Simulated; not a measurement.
The numbers below are computed, except where a source is named.
Species: Fr21+. Configuration: [Kr] 4d10 4f14 5s2 5p4.

Level of theory: scalar-relativistic Kohn-Sham, PBE, spin-unpolarised, spherical densities, point nucleus (a radial shooting solver on a logarithmic mesh with Libxc functionals).

Energy parts (hartree):
| part | energy |
|---|---|
| total | -24094.1559 |
| kinetic | 27788.3321 |
| electron-nucleus | -59362.1480 |
| Hartree | 7888.9375 |
| exchange-correlation | -409.2774 |

Orbitals (lengths in bohr, moments of r in powers of bohr; r(max) is where P^2 peaks):
\begin{tabular}{lrrr}
orbital & occ. & eigenvalue (hartree) & r(max) \\ \hline
1s & 2 & -3745.498 & 0.008941 \\
2s & 2 & -700.0505 & 0.05249 \\
2p & 6 & -594.3092 & 0.04426 \\
3s & 2 & -186.0082 & 0.1481 \\
3p & 6 & -156.2091 & 0.1496 \\
3d & 10 & -128.2524 & 0.1220 \\
4s & 2 & -58.09574 & 0.3308 \\
4p & 6 & -48.29595 & 0.3509 \\
4d & 10 & -37.72062 & 0.3543 \\
4f & 14 & -26.24472 & 0.3110 \\
5s & 2 & -24.22464 & 0.6812 \\
5p & 4 & -20.93025 & 0.7425 \\
\end{tabular}

The highest occupied level is 5p at -569.54 eV. For comparison, the ionisation energy in NIST's Atomic Spectra Database is 590 eV (theoretical). In exact Kohn-Sham theory the highest level is minus the ionisation energy, but local and semilocal functionals leave it too shallow, through self-interaction and a potential that decays too fast; potentials with the right tail come closer.

Beside tabulated values, note that spin-unpolarised runs miss the spin-polarisation part of the exchange energy of open shells, and scalar-relativistic runs lack spin-orbit coupling.

Cost: the run behind this took 0.16 s (wall time) on one thread (processor not recorded).
